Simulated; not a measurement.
Species: La4+. Configuration: [Kr] 4d10 5s2 5p4 6s1 (not the ground configuration).

Method: scalar-relativistic Kohn-Sham, exchange-only LDA, spin-polarised, spherical densities, point nucleus; open shells are filled with parallel spins first (spin-orbit coupling, left out, can overturn this in heavy ions); computed with a radial shooting solver on a logarithmic mesh with Libxc functionals.

Energy parts (eV):
total: -230680.48
kinetic: 244077.89
electron-nucleus: -556428.79
Hartree: 86837.79
exchange: -5167.37

Orbitals (lengths in bohr, moments of r in powers of bohr; <r^-3> diverges for s and p1/2):
orbital  occ.  eigenvalue (eV)      <r^4>      <r>  <r^-3>
1s up       1        -38753.85  1.923e-06  0.02509       -
1s down     1        -38753.67  1.923e-06  0.02509       -
2s up       1        -6205.601  0.0003194   0.1075       -
2s down     1        -6205.495  0.0003194   0.1075       -
2p up       3        -5568.994  0.0002329  0.09428    7480
2p down     3        -5568.850  0.0002329  0.09428    7480
3s up       1        -1359.857    0.01315   0.2856       -
3s down     1        -1359.692    0.01314   0.2856       -
3p up       3        -1156.556    0.01372   0.2835    1483
3p down     3        -1156.379    0.01372   0.2835    1483
3d up       5        -863.6700    0.01149   0.2601   203.7
3d down     5        -863.5036    0.01148   0.2601   203.8
4s up       1        -307.5111     0.3396   0.6542       -
4s down     1        -307.1535     0.3384   0.6539       -
4p up       3        -241.2955     0.4464   0.6931   319.3
4p down     3        -240.8971     0.4434   0.6924   319.7
4d up       5        -145.4434     0.7519   0.7665   35.83
4d down     5        -144.9036     0.7380   0.7640   36.01
5s up       1         -78.5598      9.021    1.500       -
5s down     1         -76.2194      8.851    1.493       -
5p up       3         -60.6837      14.69    1.685   55.65
5p down     1         -58.1653      14.41    1.676   56.59
5d up       0         -36.9993      41.46    2.159   4.773
5d down     0         -34.2930      40.97    2.148   4.817
6s up       1         -30.8186      155.4    3.103       -
6s down     0         -28.0850      163.4    3.127       -
6p up       0         -25.2894      251.7    3.496   14.70
6p down     0         -22.6801      283.6    3.582   13.97
7s up       0         -15.8290       1406    5.404       -
7s down     0         -14.5969       1752    5.724       -

The highest occupied level is 6s up at -30.819 eV. The configuration is held as typed, so some empty levels lie below it. Summed over all electrons, <r^2> = 41.05 bohr^2, which gives a Langevin (diamagnetic) susceptibility term of -32.5 x 10^-6 cm^3/mol. The density falls to 0.001 e/bohr^3 at r = 4.14 bohr. Spin moment in Bohr magnetons: 3.

Run time: the calculation behind this took 0.27 s of wall time on one thread (processor not recorded).
